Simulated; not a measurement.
All-electron atom: At XLIII in [Kr] 4d7 (the NIST ground configuration). Method: Dirac Kohn-Sham, LB94 model potential, spin-unpolarised, spherical densities, finite nucleus; open shells fill j = l - 1/2 first; Fermi nuclear charge, rms radius 5.5391 fm; computed with a radial shooting solver on a logarithmic mesh with Libxc functionals.

Normalised radial functions P(r) = r R(r) (large component), r in bohr:

| r | 4s1/2 |
|---|---|
| 0.001277 | 0.2947 |
| 0.001452 | 0.3200 |
| 0.001637 | 0.3448 |
| 0.00186 | 0.3724 |
| 0.002114 | 0.4006 |
| 0.002403 | 0.4293 |
| 0.002731 | 0.4578 |
| 0.003104 | 0.4855 |
| 0.003528 | 0.5115 |
| 0.004009 | 0.5348 |
| 0.004557 | 0.5539 |
| 0.005179 | 0.5675 |
| 0.005886 | 0.5735 |
| 0.00669 | 0.5700 |
| 0.007604 | 0.5545 |
| 0.008642 | 0.5247 |
| 0.009822 | 0.4780 |
| 0.01116 | 0.4122 |
| 0.01259 | 0.3315 |
| 0.01431 | 0.2242 |
| 0.01626 | 0.0952 |
| 0.01848 | -0.0535 |
| 0.021 | -0.2172 |
| 0.02387 | -0.3884 |
| 0.02713 | -0.5561 |
| 0.03083 | -0.7055 |
| 0.03505 | -0.8189 |
| 0.03983 | -0.8765 |
| 0.04527 | -0.8587 |
| 0.05145 | -0.7495 |
| 0.05848 | -0.5411 |
| 0.06646 | -0.2385 |
| 0.07554 | 0.1355 |
| 0.08585 | 0.5387 |
| 0.0968 | 0.8895 |
| 0.11 | 1.1663 |
| 0.125 | 1.2729 |
| 0.1421 | 1.1553 |
| 0.1615 | 0.7954 |
| 0.1836 | 0.2257 |
| 0.2086 | -0.4677 |
| 0.2371 | -1.1584 |
| 0.2695 | -1.7112 |
| 0.3063 | -2.0215 |
| 0.3482 | -2.0461 |
| 0.3957 | -1.8156 |
| 0.4497 | -1.4210 |
| 0.5111 | -0.9786 |
| 0.5809 | -0.5883 |
| 0.6603 | -0.3050 |
| 0.7444 | -0.1421 |
| 0.8461 | -0.0528 |
| 0.9616 | -0.0160 |
| 1.093 | -0.0039 |
| 1.242 | -0.0007 |
| 1.412 | -0.0001 |
| 1.605 | 0.0000 |
| 1.824 | 0.0000 |

4s1/2: eigenvalue -2692.0 eV, 3 radial nodes at r = 0.0177, 0.0723, 0.192 bohr, <r> = 0.338 bohr, 90 % of the charge inside 0.480 bohr.

The calculation behind this took 0.18 s of wall time on one thread (processor not recorded).
